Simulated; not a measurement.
Harmonic frequencies (cm⁻¹) at PBE0-D4/def2-TZVP from the program: 209, 247, 326, 555, 652, 661, 753, 834, 899, 978, 1044, 1590, 2240, 2251, 3225.

Problem. Which molecule is it?
A. `F[Si]1(F)C=C1`
B. `F[SiH]([SiH3])S`
C. `[SeH]B1[O][GaH][S]1`
D. `IC1=C[SiH2]1`

Solution. D.

Wall times of runs on species here: PBE0-D4/def2-TZVP vibrational analysis (4 runs), 2.1 to 10 min each. They ran on 2 threads of various AMD EPYC, Arm Neoverse and Intel Xeon processors. Shared hosts; development build.
